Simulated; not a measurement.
Reaction (silylene formation by 1,1-elimination): `N=C(S)N[SiH2]O` → `N=C(N)S` + `O[SiH]`

Gas-phase electronic energies from the program, PBE0-D4/def2-TZVP geometries. CBS: MP2 limit from def2 TZ/QZ plus the TZ coupled-cluster correction, frozen cores. This one scheme is used for every species. Each species was taken in one conformer, which may not be the lowest.

```
         species  CCSD/def2-TZVPP energy (Eh)
`N=C(S)N[SiH2]O`                   -912.92479
       `N=C(N)S`                   -547.47198
        `O[SiH]`                   -365.36216
```

(1) Work out ΔE.

Largest T1 diagnostic among the species: 0.016.

Results:

(1) ΔE = (-547.47198) + (-365.36216) − (-912.92479) = 0.09065 Eh = +56.9 kcal/mol. CCSD(T)/CBS gives +58.4 kcal/mol.

From PBE to PBE0 (25 % exact exchange), in def2-TZVPP and without D4, ΔE moves by +4.5 kcal/mol. The D4 term adds +4.3 kcal/mol with B3LYP and +2.4 kcal/mol with PBE0; it sums over pairs of atoms, weighted by their polarisabilities, and B3LYP, whose exchange is more repulsive, gets the larger term.

B3LYP here is the variant with VWN-RPA as its local correlation; programs differ in this.

Wall times of runs on species here: PBE0-D4/def2-TZVP vibrational analysis (2 runs), 6 to 29 s each. They ran on 4 threads of Arm Neoverse V2 or Intel Xeon 6975P-C. Shared hosts; development build.
